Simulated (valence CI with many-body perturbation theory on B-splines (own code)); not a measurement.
## E1 line list for Mt102+

Computed by valence CI with perturbative core correlation (CI+MBPT): five valence electrons over a frozen Dirac-Fock core [He], a basis of 11 s, 11 p, 10 d, 8 f, 5 g, 2 h functions for each j, with the one-electron correlation potential Σ1, the two-electron term Σ2, the three-electron term Σ3, Breit, model QED; selected CI, second order for the rest, scaled by the run's own slope (own B-spline code, finite nucleus).

The last digits are not significant, and no measured levels were compared; by estimate large intervals hold to a few tenths of a per cent, small ones and those within an open d or f shell to about a per cent. Among the levels kept, up to 4900 cm⁻¹ of a level comes from second order outside the variational space, and about a tenth of that is noise between levels of different J, which matters for small intervals.

Lines 1 to 50 of 600 in falling wavelength, among levels below 35233 eV, chosen from the strongest by gf and those to the six lowest levels. Wavelengths and rates use the calculated energies. Electric multipoles are in the length gauge, E1 and E2 with the static RPA response of the core. Weak lines are less certain than strong ones. Lines between different terms over intervals too small for the method are left out, as are lines whose strength nearly cancels. The highest levels of a list are the least certain.

Levels are named by their leading jj configuration (3d3/2^4 stands for four electrons in 3d with j = 3/2), which in mixed levels can hold well under half, so a name can repeat and another be missing. Letters in brackets count levels of one name in rising energy.

| λ vac (nm) | Upper | Lower | A (s⁻¹) | S (a.u.) with core polarisation | S without |
| --- | --- | --- | --- | --- | --- |
| 100.6 | (2s^2 2p1/2^2 7p1/2) J=1/2 | (2s^2 2p1/2^2 7s) J=1/2 | 2.65e+08 | 2.66e-01 | 2.66e-01 |
| 96.63 | (2s^2 2p1/2^2 6h11/2) J=11/2 | (2s^2 2p1/2^2 6g9/2) J=9/2 | 8.48e+07 | 4.53e-01 | 4.53e-01 |
| 89.71 | (2s^2 2p1/2^2 6d3/2) J=3/2 | (2s^2 2p1/2^2 6p3/2) J=3/2 | 4.17e+07 | 5.94e-02 | 5.94e-02 |
| 63.42 | (2s^2 2p1/2^2 6h9/2) J=9/2 | (2s^2 2p1/2^2 6g7/2) J=7/2 | 2.93e+08 | 3.69e-01 | 3.69e-01 |
| 61.88 | (2s^2 2p1/2^2 6p1/2) J=1/2 | (2s^2 2p1/2^2 6s) J=1/2 | 5.91e+08 | 1.38e-01 | 1.38e-01 |
| 61.34 | (2s^2 2p1/2^2 6g9/2) J=9/2 | (2s^2 2p1/2^2 6f7/2) J=7/2 | 5.87e+08 | 6.69e-01 | 6.69e-01 |
| 49.21 | (2s^2 2p1/2^2 5d3/2) J=3/2 | (2s^2 2p1/2^2 5p3/2) J=3/2 | 1.12e+08 | 2.64e-02 | 2.64e-02 |
| 40.18 | (2s^2 2p1/2^2 5p1/2) J=1/2 | (2s^2 2p1/2^2 5s) J=1/2 | 8.40e+08 | 5.38e-02 | 5.38e-02 |
| 37.62 | (2s^2 2p1/2^2 5g9/2) J=9/2 | (2s^2 2p1/2^2 5f7/2) J=7/2 | 7.87e+08 | 2.07e-01 | 2.07e-01 |
| 36.06 | (2s^2 2p1/2^2 6g7/2) J=7/2 | (2s^2 2p1/2^2 6f5/2) J=5/2 | 2.78e+09 | 5.14e-01 | 5.14e-01 |
| 31.09 | (2s^2 2p1/2^2 6f7/2) J=7/2 | (2s^2 2p1/2^2 6d5/2) J=5/2 | 5.82e+09 | 6.91e-01 | 6.91e-01 |
| 23.32 | (2s^2 2p1/2^2 4d3/2) J=3/2 | (2s^2 2p1/2^2 4p3/2) J=3/2 | 3.74e+08 | 9.38e-03 | 9.38e-03 |
| 21.41 | (2s^2 2p1/2^2 5g7/2) J=7/2 | (2s^2 2p1/2^2 5f5/2) J=5/2 | 4.12e+09 | 1.60e-01 | 1.60e-01 |
| 18.00 | (2s^2 2p1/2^2 5p1/2) J=1/2 | (2s 2p1/2^2 2p3/2 3p3/2) J=1/2 [b] | 1.19e+09 | 6.83e-03 | 6.83e-03 |
| 17.62 | (2s^2 2p1/2^2 5f7/2) J=7/2 | (2s^2 2p1/2^2 5d5/2) J=5/2 | 1.30e+10 | 2.82e-01 | 2.82e-01 |
| 17.00 | (2s^2 2p1/2^2 4p1/2) J=1/2 | (2s^2 2p1/2^2 4s) J=1/2 | 4.78e+09 | 2.32e-02 | 2.32e-02 |
| 15.16 | (2s^2 2p1/2^2 6f5/2) J=5/2 | (2s^2 2p1/2^2 6d3/2) J=3/2 | 4.65e+10 | 4.80e-01 | 4.80e-01 |
| 13.87 | (2s^2 2p1/2^2 6d5/2) J=5/2 | (2s^2 2p1/2^2 6p3/2) J=3/2 | 7.06e+10 | 5.58e-01 | 5.58e-01 |
| 9.346 | (2s^2 2p1/2^2 4f7/2) J=7/2 | (2s^2 2p1/2^2 4d5/2) J=5/2 | 2.46e+10 | 7.94e-02 | 7.94e-02 |
| 8.685 | (2s^2 2p1/2^2 5f5/2) J=5/2 | (2s^2 2p1/2^2 5d3/2) J=3/2 | 1.01e+11 | 1.96e-01 | 1.96e-01 |
| 8.639 | (2s 2p1/2^2 2p3/2 3p1/2) J=5/2 | (2s 2p1/2^2 2p3/2 3s) J=3/2 [a] | 4.55e+09 | 8.69e-03 | 8.69e-03 |
| 7.942 | (2s^2 2p1/2^2 5d5/2) J=5/2 | (2s^2 2p1/2^2 5p3/2) J=3/2 | 1.69e+11 | 2.50e-01 | 2.50e-01 |
| 7.741 | (2s 2p1/2^2 2p3/2 3d3/2) J=5/2 [b] | (2s 2p1/2^2 2p3/2 3p3/2) J=5/2 [b] | 1.93e+09 | 2.65e-03 | 2.65e-03 |
| 7.704 | (2s 2p1/2^2 2p3/2 3p1/2) J=3/2 [b] | (2s 2p1/2^2 2p3/2 3s) J=3/2 [b] | 6.72e+09 | 6.07e-03 | 6.07e-03 |
| 7.680 | (2s 2p1/2^2 2p3/2 3p1/2) J=1/2 | (2s 2p1/2^2 2p3/2 3s) J=3/2 [b] | 1.10e+10 | 4.91e-03 | 4.91e-03 |
| 7.662 | (2s^2 2p1/2 2p3/2 3p1/2) J=5/2 | (2s^2 2p1/2 2p3/2 3s) J=3/2 [b] | 6.82e+09 | 9.08e-03 | 9.08e-03 |
| 7.481 | (2s^2 2p1/2 2p3/2 3p1/2) J=3/2 [a] | (2s^2 2p1/2 2p3/2 3s) J=1/2 | 4.28e+09 | 3.54e-03 | 3.54e-03 |
| 7.219 | (2s^2 2p1/2 2p3/2 3d3/2) J=7/2 | (2s^2 2p1/2 2p3/2 3p3/2) J=7/2 | 2.35e+09 | 3.48e-03 | 3.48e-03 |
| 7.203 | (2s^2 2p1/2 2p3/2 3p1/2) J=3/2 [a] | (2s^2 2p1/2 2p3/2 3s) J=5/2 | 4.06e+09 | 3.00e-03 | 3.00e-03 |
| 7.015 | (2s 2p1/2^2 2p3/2 3d3/2) J=7/2 | (2s 2p1/2^2 2p3/2 3p3/2) J=7/2 | 2.72e+09 | 3.71e-03 | 3.71e-03 |
| 6.995 | (2s^2 2p1/2 2p3/2 3p1/2) J=5/2 | (2s^2 2p1/2 2p3/2 3s) J=5/2 | 8.16e+09 | 8.27e-03 | 8.27e-03 |
| 6.872 | (2s^2 2p1/2 2p3/2 3p1/2) J=1/2 | (2s^2 2p1/2 2p3/2 3s) J=3/2 [a] | 1.57e+10 | 5.04e-03 | 5.04e-03 |
| 6.777 | (2s^2 2p1/2 2p3/2 3p1/2) J=3/2 [a] | (2s^2 2p1/2 2p3/2 3s) J=3/2 [a] | 8.17e+09 | 5.02e-03 | 5.02e-03 |
| 6.687 | (2s 2p1/2^2 2p3/2 3p1/2) J=3/2 [b] | (2s 2p1/2^2 2p3/2 3s) J=1/2 | 9.18e+09 | 5.42e-03 | 5.42e-03 |
| 6.524 | (2s^2 2p1/2^2 3p1/2) J=1/2 | (2s^2 2p1/2^2 3s) J=1/2 | 2.22e+10 | 6.10e-03 | 6.10e-03 |
| 6.256 | (2s^2 2p1/2 2p3/2 3d3/2) J=5/2 [b] | (2s^2 2p1/2 2p3/2 3p3/2) J=5/2 [a] | 2.51e+09 | 1.82e-03 | 1.82e-03 |
| 6.203 | (2s 2p1/2^2 2p3/2 3p1/2) J=5/2 | (2s 2p1/2^2 2p3/2 3s) J=5/2 | 1.27e+10 | 8.97e-03 | 8.97e-03 |
| 5.989 | (2s 2p1/2^2 2p3/2 3p1/2) J=3/2 [a] | (2s 2p1/2^2 2p3/2 3s) J=5/2 | 2.34e+10 | 9.93e-03 | 9.94e-03 |
| 5.746 | (2s^2 2p1/2^2 5g9/2) J=9/2 | (2s 2p1/2^2 2p3/2 3d5/2) J=7/2 [b] | 2.23e+09 | 2.09e-03 | 2.09e-03 |
| 4.583 | (2s^2 2p1/2^2 4f5/2) J=5/2 | (2s^2 2p1/2^2 4d3/2) J=3/2 | 1.91e+11 | 5.45e-02 | 5.45e-02 |
| 4.565 | (2s^2 2p1/2 2p3/2 3p1/2) J=3/2 [b] | (2s^2 2p1/2 2p3/2 3s) J=3/2 [b] | 1.39e+10 | 2.61e-03 | 2.62e-03 |
| 4.418 | (2s^2 2p1/2 2p3/2 3p1/2) J=3/2 [b] | (2s^2 2p1/2 2p3/2 3s) J=1/2 | 1.13e+10 | 1.92e-03 | 1.92e-03 |
| 4.320 | (2s^2 2p1/2 2p3/2 3p1/2) J=3/2 [b] | (2s^2 2p1/2 2p3/2 3s) J=5/2 | 4.46e+10 | 7.10e-03 | 7.10e-03 |
| 4.162 | (2s^2 2p1/2 2p3/2 3p1/2) J=3/2 [b] | (2s^2 2p1/2 2p3/2 3s) J=3/2 [a] | 1.16e+10 | 1.66e-03 | 1.66e-03 |
| 4.091 | (2s^2 2p1/2^2 4d5/2) J=5/2 | (2s^2 2p1/2^2 4p3/2) J=3/2 | 4.50e+11 | 9.13e-02 | 9.13e-02 |
| 3.590 | (2s^2 2p1/2^2 6d3/2) J=3/2 | (2s^2 2p1/2^2 6p1/2) J=1/2 | 3.04e+12 | 2.78e-01 | 2.78e-01 |
| 3.527 | (2s^2 2p1/2^2 6p3/2) J=3/2 | (2s^2 2p1/2^2 6s) J=1/2 | 3.24e+12 | 2.81e-01 | 2.81e-01 |
| 2.685 | (2s 2p1/2^2 2p3/2 3p1/2) J=5/2 | (2s^2 2p1/2 2p3/2 3p1/2) J=3/2 [b] | 1.86e+10 | 1.07e-03 | 1.07e-03 |
| 2.337 | (2s^2 2p1/2^2 5d3/2) J=3/2 | (2s 2p1/2^2 2p3/2 3d3/2) J=1/2 [b] | 7.41e+10 | 1.87e-03 | 1.87e-03 |
| 2.307 | (2s 2p1/2^2 2p3/2 3d3/2) J=7/2 | (2s^2 2p1/2 2p3/2 3d3/2) J=5/2 [b] | 3.11e+10 | 1.50e-03 | 1.51e-03 |

Cost: a run of the calculation behind this took 88 s of wall time on one thread of Arm Neoverse V1. The host was shared, so the time is rough.
